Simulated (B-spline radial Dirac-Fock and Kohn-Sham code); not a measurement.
# Photoemission from Pa at 1500 eV, detector at θ = 60°, φ = 180°

System: atomic protactinium, [Rn] 5f2 6d1 7s2. Method: Dirac-Hartree-Slater photoionisation with a Latter tail; cross sections with all multipoles, angular parameters from the dipole term and its interference with E2. Computed with a radial B-spline solver. Thresholds are tabulated edges, those marked * orbital energies of the model. For linearly polarised light dσ/dΩ = σ/(4π) [1 + β P₂(cos θ) + (δ + γ cos²θ) sin θ cos φ], with θ from the polarisation vector and φ the angle between the beam and the projection of the electron momentum on the plane normal to the polarisation. The dipole factor is 1 + βP₂ and the non-dipole term is the rest of the bracket. Open shells are filled statistically over j.

```
subshell  threshold (eV)  σ (kb)     β     γ       δ  dipole factor  non-dipole term  dσ/dΩ (kb/sr)
      4s          1387.0    27.0  1.48  0.97   0.009          0.814           -0.217           1.28
   4p1/2          1224.0    24.0  0.49  0.26   0.167          0.938           -0.200           1.41
   4p3/2          1007.0     105  0.84  0.35   0.074          0.895           -0.141           6.31
   4d3/2           743.0     149  0.68  0.16   0.040          0.915           -0.071           10.0
   4d5/2           708.0     227  0.96  0.14   0.028          0.880           -0.055           14.9
   4f5/2           371.0     264  0.94  0.05   0.057          0.883           -0.060           17.3
   4f7/2           360.0     336  0.96  0.06   0.058          0.880           -0.063           21.8
      5s           310.0    9.82  1.67  0.65   0.001          0.791           -0.141          0.508
   5p1/2           232.0    8.91  1.41  0.57  -0.001          0.824           -0.122          0.497
   5p3/2           187.0    28.6  1.34  0.31   0.002          0.832           -0.068           1.74
   5d3/2           94.00    30.1  1.10  0.05  -0.001          0.863           -0.009           2.04
   5d5/2           94.00    44.1  1.29  0.01   0.001          0.839           -0.004           2.93
   5f5/2           6.96*    2.71  1.07  0.10   0.053          0.866           -0.068          0.172
   5f7/2           6.10*    3.37  1.08  0.11   0.054          0.865           -0.070          0.213
      6s          49.46*    2.16  1.70  0.59   0.000          0.788           -0.127          0.114
   6p1/2          32.05*    1.72  1.48  0.52  -0.008          0.815           -0.106         0.0971
   6p3/2          23.24*    4.83  1.40  0.28  -0.003          0.825           -0.057          0.295
   6d3/2           4.28*   0.225  1.14  0.03  -0.002          0.857           -0.006         0.0153
   6d5/2           3.73*   0.299  1.33  0.00   0.000          0.834           -0.001         0.0198
      7s           5.43*   0.228  1.70  0.58   0.000          0.788           -0.124         0.0120
```
